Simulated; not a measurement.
C2H7AlOSi, SMILES `O[SiH]1C[CH2][AlH]1`. Total charge 0; spin multiplicity 1.

```xyz
12

O     2.255   -0.695   -0.301
Si    1.135    0.534   -0.316
C    -0.621   -0.017   -0.827
C    -1.296   -0.481    0.493
Al   -0.185    0.596    1.732
H     2.672   -0.911   -1.137
H     1.653    1.636   -1.189
H    -0.675   -0.757   -1.634
H    -1.115    0.890   -1.201
H    -2.386   -0.408    0.488
H    -1.057   -1.537    0.680
H    -0.381    1.149    3.214
```

Q: What are the harmonic wavenumbers in cm⁻¹ at PBE0-D4/def2-TZVP (finite differences of forces, unscaled)? (Best estimate.)

A: Computed: 88, 141, 219, 238, 324, 389, 401, 524, 547, 605, 663, 681, 734, 801, 835, 919, 950, 972, 1041, 1177, 1236, 1420, 1429, 1890, 2145, 3016, 3024, 3072, 3099, 3903.

Q: Is this a minimum?

A: Yes, all 30 modes are real.

Q: Give the ideal-gas thermochemistry at 298.15 K and 1 bar (rigid rotor, harmonic oscillator; point group C1, symmetry number 1).

A: Zero-point energy 218.2 kJ/mol; H(298) − E = 240.6 kJ/mol; entropy 351.0 J/(mol·K), of which translation 166.6, rotation 113.3, vibration 71.1; G(298) − E = 135.9 kJ/mol. Modes under 100 cm⁻¹ are hindered rotations or soft bends, so the harmonic entropy is rough.

Q: And at 400, 500, 600, 800 and 1000 K?

A: 
| T (K) | H − E (kJ/mol) | S (J/mol/K) | G − E (kJ/mol) |
| --- | --- | --- | --- |
| 400 | 254.5 | 391.0 | 98.1 |
| 500 | 270.5 | 426.5 | 57.2 |
| 600 | 288.2 | 458.7 | 12.9 |
| 800 | 327.5 | 515.1 | -84.6 |
| 1000 | 370.5 | 563.1 | -192.6 |

Q: Rotational constants (cm⁻¹)?

A: 0.156, 0.08056, 0.06477.

Wall times of runs on this molecule (12 atoms): PBE0-D4/def2-TZVP relaxation, 46 s; PBE0-D4/def2-TZVP vibrational analysis, 3.5 min. They ran on 4 threads of Arm Neoverse V1 (where recorded). Some hosts were shared, and the program was a development build.
